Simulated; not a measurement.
Consider the ligand exchange at the Si–S bond: `C[SiH](C)S[SiH2]Cl` + `BO` → `BO[SiH](C)C` + `S[SiH2]Cl`.

Gas-phase electronic energies from the program, PBE0-D4/def2-TZVP geometries. CBS: MP2 limit from def2 TZ/QZ plus the TZ coupled-cluster correction, frozen cores. This one scheme is used for every species. DFT in def2-TZVPP. B3LYP here is the variant with VWN-RPA as its local correlation; programs differ in this. Each species was taken in one conformer, which may not be the lowest.

`C[SiH](C)S[SiH2]Cl`:

Cartesian coordinates in Å:
```
C -0.868 -0.670 -1.798
Si 0.364 0.449 -0.963
C -0.459 1.625 0.227
S 1.903 -0.739 -0.004
Si 1.083 -1.061 1.909
Cl -0.766 -1.977 1.854
H -0.367 -1.350 -2.490
H -1.406 -1.269 -1.060
H -1.595 -0.079 -2.362
H 1.136 1.211 -1.981
H 0.272 2.245 0.749
H -1.128 2.284 -0.333
H -1.060 1.095 0.969
H 2.013 -1.961 2.626
H 0.879 0.199 2.657
```

`BO`:

Z-matrix (Å, degrees):
```
B
O 1 1.348
H 1 1.196 2 116.8
H 1 1.202 2 120.7 3 -180.0
H 2 0.961 1 113.5 3 180.0
```

`BO[SiH](C)C`:

```xyz
14

B     0.146   -1.775   -1.602
O     0.802   -1.076   -0.663
Si    0.341   -0.074    0.588
C    -1.509    0.112    0.662
C     1.199    1.554    0.332
H     0.791   -2.417   -2.386
H    -1.057   -1.755   -1.653
H     0.837   -0.726    1.829
H    -1.781    0.747    1.510
H    -2.004   -0.852    0.791
H    -1.902    0.575   -0.247
H     0.848    2.044   -0.580
H     1.009    2.227    1.172
H     2.279    1.414    0.248
```

`S[SiH2]Cl`:

Z-matrix (Å, degrees):
```
Si
Cl 1 2.054
S 1 2.120 2 112.9
H 1 1.478 2 108.5 3 -116.6
H 1 1.479 2 106.5 3 122.3
H 3 1.344 1 94.3 2 70.4
```

| level | ΔE (kJ/mol) | difference from CCSD(T)/CBS |
| --- | --- | --- |
| B3LYP-D4 | -19.4 | -1.2 |
| B2PLYP | -28.2 | -10.0 |
| PBE | -14.3 | 3.9 |
| PBE0 | -16.9 | 1.3 |
| B3LYP | -34.7 | -16.5 |
| HF/def2-TZVPP | -48.0 | -29.8 |
| MP2/def2-TZVPP | -14.1 | 4.1 |
| CCSD(T)/def2-TZVPP | -21.1 | -2.9 |
| HF/CBS(def2) | -50.5 | -32.3 |
| MP2/CBS(def2) | -11.3 | 6.9 |
| CCSD(T)/CBS | -18.2 | 0 |

Largest T1 diagnostic among the species: 0.014.

In def2-TZVPP, CCSD(T) changes the Hartree–Fock value by +26.9 kJ/mol (the triples alone add +5.5 kJ/mol) and MP2 changes it by +33.9 kJ/mol. The D4 term adds +15.2 kJ/mol with B3LYP and +8.9 kJ/mol with PBE0; it sums over pairs of atoms, weighted by their polarisabilities, and B3LYP, whose exchange is more repulsive, gets the larger term.

CCSD(T)/CBS has its own doubt, a few kJ/mol and more with outer-core shells, so smaller differences from it don't rank the levels.

Wall-clock times of runs on species here (5 to 15 atoms): PBE0-D4/def2-TZVPP single point (4 runs), 0.65 to 12 s each on 2 to 4 threads, plus one NVIDIA H100 GPU for one of the runs; B3LYP-D4/def2-TZVPP single point (4 runs), 0.85 to 14 s each on 2 to 4 threads, plus one NVIDIA H100 GPU for one of the runs; CCSD(T)/def2-TZVPP single point (4 runs), 2.5 s to 4.8 min each on 2 to 4 threads, plus one NVIDIA H100 GPU for one of the runs; PBE0-D4/def2-TZVP relaxation (4 runs), 3.9 to 54 s each on 2 to 4 threads, plus one NVIDIA H100 GPU for one of the runs; PBE0-D4/def2-TZVP vibrational analysis (2 runs), 13 to 44 s each on 2 threads. They ran on AMD EPYC 7R13 or Arm Neoverse V1 (where recorded). Some hosts and some GPUs were shared, and the program was a development build.
